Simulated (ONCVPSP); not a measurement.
## PW91 ONCV dataset for Pa, non-relativistic all-electron reference.

- Element: protactinium
- Generator: ONCVPSP 4.0.1
- Type: optimised norm-conserving Vanderbilt (ONCV)
- Functional: PW91
- Relativity: non-relativistic
- Frozen core: [Rn]
- Valence charge: 5
- Reference configuration: 5f2 6d1 7s2
- Partial waves: 7s: rc 4.00 bohr, ncon 5, nbas 10, qcut 1.5 1/bohr, 3 projectors, debl 1.9 Ha; p scattering state at 0.27 Ha: rc 4.20 bohr, ncon 4, nbas 8, qcut 2 1/bohr, 2 projectors, debl 2.4 Ha; 6d: rc 2.75 bohr, ncon 3, nbas 7, qcut 3.8 1/bohr, 2 projectors, debl 1.3 Ha; 5f: rc 1.45 bohr, ncon 4, nbas 8, qcut 9.9 1/bohr, 2 projectors, debl 1.6 Ha
- Local potential: polynomial inside 1.05 bohr (lpopt 3, dvloc0 0 Ha)
- Core correction: none

In the p channel the program set the typed energies aside and used 0.050, 2.450 Ha.

**Question.** Does the generator finish with these settings?

**Answer.** Yes, a potential is produced and its reference levels are reproduced.

**Question.** Estimate the cutoffs (Ha) at which the residual kinetic energy of the hardest occupied pseudo-wave falls to 1 and 0.1 mHa per electron.

**Answer.** 43 Ha and 50 Ha.

**Question.** What does a ghost test show?

**Answer.** Ghosts flagged at negative energy: s at -237.8 eV, p at -174.7 eV (a further GHOST(-) flag falls on a real empty level of the atom); GHOST(+) flagged for s at 11.3 eV, d at 32.4 eV. A true bound ghost makes a file unfit for plane-wave use.

**Question.** Which valence shell sets the plane-wave cutoff?

**Answer.** 5f: 43 Ha for 1 mHa per electron, against 5 Ha for 6d.

Its largest configuration-test error is +634 meV (5f2 6d0 7s0). 1 of 4 tests not solved or not reliable.

Timing: the ONCVPSP run behind this took 12 s (wall time) on one thread (processor not recorded).
